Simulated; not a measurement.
Correlation energies from several functionals, in hartree. Species: Ir4+ [Xe] 4f14 5d5; Fr25+ [Kr] 4d10 4f14 5s2; He [He]; Pd [Kr] 4d10. Calculated with a radial shooting solver on a logarithmic mesh with Libxc functionals: non-relativistic Kohn-Sham, exchange-only B88, spin-polarised, spherical densities, point nucleus. Every spin shell is full or empty, so the densities are truly spherical. Functionals are evaluated on that one density, not self-consistently.

| functional | Ir4+ | Fr25+ | He | Pd |
|---|---|---|---|---|
| PW92 | -7.7143 | -7.3580 | -0.11165 | -4.3387 |
| PZ | -7.7139 | -7.3749 | -0.11147 | -4.3366 |
| Wigner | -3.8757 | -3.4319 | -0.095502 | -2.4550 |
| PBEsol | -5.0426 | -4.5999 | -0.051428 | -2.7315 |
| OP (B88) | -3.9038 | -3.5518 | -0.051022 | -2.2447 |
| revTPSS | -4.5331 | -4.1236 | -0.045296 | -2.4433 |
| SCAN | -4.5294 | -4.1191 | -0.037673 | -2.4172 |
| r2SCAN | -4.5442 | -4.1212 | -0.037673 | -2.4307 |
| B95 | -5.6024 | -5.3625 | -0.041553 | -2.9191 |
| Tao-Mo | -4.3993 | -4.0176 | -0.028485 | -2.3257 |

Time and hardware: 4 timed runs behind this took 0.11 to 0.38 s of wall time each, on one thread (processor not recorded).
